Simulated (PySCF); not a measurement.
Predicted microwave data (CAM-B3LYP/def2-SVPD in PySCF (dipole) on a GFN2-xTB geometry, gas phase) for one isomer of C6H6F2S:

| Property | Result |
| --- | --- |
| Rotational constants | A = 3382, B = 721.5, C = 625.1 MHz |
| Dipole components | \|μa\| = 1.15 D, \|μb\| = 1.62 D, \|μc\| = 0.48 D |
| Inertial defect | -41.38 u·Å² |
| κ | -0.93 |

Question: Which structure is it? (One computed conformer of each.)
A. `[F:1][CH:2]([F:3])[C:4]1=[CH:5][C:6](=[S:7])[CH2:8][CH2:9]1` with F1–C2–C4–C5 -124°
B. `[F:1][CH:2]([F:3])[C@@H:4]1[CH:5]=[CH:6][C:7](=[S:8])[CH2:9]1` with F1–C2–C4–C5 -63°
C. `[C@@H]12C(F)([C@H](CC2=S)C1)F`

Answer: B. It is FC(F)[C@@H]1C=CC(=S)C1, a near-prolate asymmetric top, point group C1. The candidates at the same level (rigid rotor, commonest isotopes):

```csv
SMILES,A (MHz),B (MHz),C (MHz),μa (D),μb (D),μc (D),Δ (u·Å²),point group,rotor
FC(F)[C@@H]1C=CC(=S)C1,3382,721.5,625.1,1.15,1.62,0.48,-41.38,C1,near-prolate asymmetric top
FC1(F)[C@@H]2CC(=S)[C@H]1C2,2703,1070,982.8,1.14,2.87,0.72,-145.19,C1,asymmetric top
FC(F)C1=CC(=S)CC1,3664,653.2,618.9,1.33,0.49,0.06,-95.12,near Cs,near-prolate asymmetric top
```

`FC1(F)[C@@H]2CC(=S)[C@H]1C2` has C 57 % too high; `FC(F)C1=CC(=S)CC1` has B 9 % too low. No structure here is proved a minimum.

Run times: 3 timed runs behind this (TDDFT CAM-B3LYP/def2-SVPD; inputs of 15 atoms) took 71 to 84 s of wall time each, on one thread of Intel Xeon. The hosts were shared, so the times are rough.
